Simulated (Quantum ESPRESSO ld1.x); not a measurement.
The run below uses ld1.x (Quantum ESPRESSO 7.5).

```
 &input
    zed=91.4,
    iswitch=1,
    rel=2,
    dft='PBE',
    config='[Rn] 5f2 6d1',
    rel_dist='average',
    lsmall=.true.,
    prefix='ld1',
    max_out_wfc=37,
    file_charge='ld1.rho',
 /
```

Command: `OMP_NUM_THREADS=1 ld1.x < ld1.in > ld1.out`

It prints (banner and zero overlaps left out):

```
     Program LD1 v.7.5 starts

     --------------------------- All-electron run ----------------------------

     dirac relativistic calculation

     atomic number is 91.40
     dft =PBE   lsd =0 sic =0 latt =0  beta=0.20 tr2=1.0E-14
     Exchange-correlation= PBE
                           (   1   4   3   4   0   0   0)
     mesh =2141 r(mesh) =  99.95844 a.u. xmin = -8.00 dx = 0.00800
     1 Ry =  13.60569312 eV, c = 137.03599908

     n l j   nl                  e(Ry)          e(Ha)          e(eV)
     Spin orbit split results
     1 0 0.5 1S 1( 2.00)     -8380.4229     -4190.2114   -114021.4616
     2 0 0.5 2S 1( 2.00)     -1562.2313      -781.1157    -21255.2401
     2 1 0.5 2P 1( 2.00)     -1505.7126      -752.8563    -20486.2635
     2 1 1.5 2P 1( 4.00)     -1233.2304      -616.6152    -16778.9539
     3 0 0.5 3S 1( 2.00)      -394.4280      -197.2140     -5366.4662
     3 1 0.5 3P 1( 2.00)      -368.8384      -184.4192     -5018.3023
     3 1 1.5 3P 1( 4.00)      -306.1630      -153.0815     -4165.5596
     4 0 0.5 4S 1( 2.00)      -101.0511       -50.5255     -1374.8700
     4 1 0.5 4P 1( 2.00)       -89.5628       -44.7814     -1218.5644
     4 1 1.5 4P 1( 4.00)       -73.2792       -36.6396      -997.0144
     3 2 1.5 3D 1( 4.00)      -265.7210      -132.8605     -3615.3188
     3 2 2.5 3D 1( 6.00)      -252.9692      -126.4846     -3441.8215
     5 0 0.5 5S 1( 2.00)       -23.3678       -11.6839      -317.9353
     5 1 0.5 5P 1( 2.00)       -18.9419        -9.4709      -257.7174
     5 1 1.5 5P 1( 4.00)       -15.1273        -7.5637      -205.8175
     4 2 1.5 4D 1( 4.00)       -55.0056       -27.5028      -748.3890
     4 2 2.5 4D 1( 6.00)       -52.0073       -26.0037      -707.5956
     6 0 0.5 6S 1( 2.00)        -4.7078        -2.3539       -64.0532
     5 2 1.5 5D 1( 4.00)        -8.6648        -4.3324      -117.8912
     5 2 2.5 5D 1( 6.00)        -8.1001        -4.0500      -110.2070
     4 3 2.5 4F 1( 6.00)       -28.0107       -14.0054      -381.1057
     4 3 3.5 4F 1( 8.00)       -27.2346       -13.6173      -370.5453
     6 1 0.5 6P 1( 2.00)        -3.4250        -1.7125       -46.6002
     6 1 1.5 6P 1( 4.00)        -2.7820        -1.3910       -37.8505
     5 3 2.5 5F 1( 0.86)        -1.5241        -0.7621       -20.7366
     5 3 3.5 5F 1( 1.14)        -1.4643        -0.7322       -19.9235
     6 2 1.5 6D 1( 0.40)        -1.3294        -0.6647       -18.0875
     6 2 2.5 6D 1( 0.60)        -1.2748        -0.6374       -17.3444
     Averaged results
     1 0     1S 1( 2.00)     -8380.4229     -4190.2114   -114021.4616
     2 0     2S 1( 2.00)     -1562.2313      -781.1157    -21255.2401
     2 1     2P 1( 6.00)     -1324.0578      -662.0289    -18014.7238
     3 0     3S 1( 2.00)      -394.4280      -197.2140     -5366.4662
     3 1     3P 1( 6.00)      -327.0548      -163.5274     -4449.8072
     4 0     4S 1( 2.00)      -101.0511       -50.5255     -1374.8700
     4 1     4P 1( 6.00)       -78.7071       -39.3535     -1070.8644
     3 2     3D 1(10.00)      -258.0699      -129.0350     -3511.2204
     5 0     5S 1( 2.00)       -23.3678       -11.6839      -317.9353
     5 1     5P 1( 6.00)       -16.3988        -8.1994      -223.1175
     4 2     4D 1(10.00)       -53.2066       -26.6033      -723.9130
     6 0     6S 1( 2.00)        -4.7078        -2.3539       -64.0532
     5 2     5D 1(10.00)        -8.3260        -4.1630      -113.2807
     4 3     4F 1(14.00)       -27.5672       -13.7836      -375.0712
     6 1     6P 1( 6.00)        -2.9963        -1.4982       -40.7671
     5 3     5F 1( 2.00)        -1.4900        -0.7450       -20.2719
     6 2     6D 1( 1.00)        -1.2966        -0.6483       -17.6416

     final scf error:  8.9E-15 reached in  38 iterations

     Etot =  -55223.101502 Ry,  -27611.550751 Ha, -751348.572337 eV

     Ekin =   67535.027679 Ry,   33767.513839 Ha,  918860.861652 eV
     Encl = -142314.438509 Ry,  -71157.219255 Ha,-1936286.577327 eV
     Eh   =   20501.129494 Ry,   10250.564747 Ha,  278932.076569 eV
     Exc  =    -944.820166 Ry,    -472.410083 Ha,  -12854.933232 eV
```

Run on one thread of a shared host, so times are rough (Intel(R) Xeon(R) Processor @ 2.60GHz): 1 s of CPU time, 1.8 s wall, 38 iterations on 2141 mesh points.
